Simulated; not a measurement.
Isomers of C2H7NSi2, relaxed with PBE0-D4/def2-TZVP; electronic energies, one conformer each and not always the lowest. Functionals use def2-TZVPP; CBS adds triple-zeta CCSD(T) − MP2 to the MP2 limit of def2-TZVPP and def2-QZVPP.

(1) Order them by energy at frozen-core CCSD(T)/CBS, lowest first. (Estimate.)
A. `[SiH3]/N=C1\C[SiH2]1`
B. `[SiH3]C1=CN1[SiH3]`
C. `NC1=C[SiH]1[SiH3]`
D. `CC1=N[SiH2][SiH2]1`
E. `C1=N[SiH2]C[SiH2]1`
F. `C[SiH2][SiH]1C=N1`
G. `NC#C[SiH2][SiH3]`

(2) How do PBE0-D4, B2PLYP, ωB97M-V, B3LYP-D4 place them (kJ/mol, against `C1=N[SiH2]C[SiH2]1`)? (An estimate is asked.)

## Answers

(1) E (0.0 kJ/mol), D (97.3 kJ/mol), F (149.3 kJ/mol), G (194.2 kJ/mol), C (203.8 kJ/mol), A (217.9 kJ/mol), B (347.8 kJ/mol).

(2) Computed: 
```json
{"isomer": "`CC1=N[SiH2][SiH2]1`", "PBE0-D4": "88.3", "B2PLYP": "95.0", "ωB97M-V": "101.0", "B3LYP-D4": "94.3"}
{"isomer": "`NC#C[SiH2][SiH3]`", "PBE0-D4": "190.5", "B2PLYP": "180.1", "ωB97M-V": "200.4", "B3LYP-D4": "181.1"}
{"isomer": "`NC1=C[SiH]1[SiH3]`", "PBE0-D4": "179.4", "B2PLYP": "196.5", "ωB97M-V": "202.6", "B3LYP-D4": "193.3"}
{"isomer": "`[SiH3]C1=CN1[SiH3]`", "PBE0-D4": "356.3", "B2PLYP": "341.6", "ωB97M-V": "354.6", "B3LYP-D4": "342.1"}
{"isomer": "`[SiH3]/N=C1\\C[SiH2]1`", "PBE0-D4": "210.9", "B2PLYP": "207.6", "ωB97M-V": "215.5", "B3LYP-D4": "204.9"}
{"isomer": "`C[SiH2][SiH]1C=N1`", "PBE0-D4": "143.3", "B2PLYP": "145.6", "ωB97M-V": "153.4", "B3LYP-D4": "148.1"}
```

B3LYP here is the variant with VWN-RPA as its local correlation; programs differ in this.

Wall-clock times of runs on species here (12 atoms): PBE0-D4/def2-TZVPP single point (7 runs), 2 to 3.5 s each; B97M-V/def2-TZVPP single point, 9.5 s; PBE0-D4/def2-TZVP relaxation (7 runs), 12 to 99 s each; PBE0-D4/def2-TZVP vibrational analysis, 2.7 min. They ran on 4 threads of various Arm Neoverse and Intel Xeon processors. The hosts were shared with other jobs. The program was a development build.
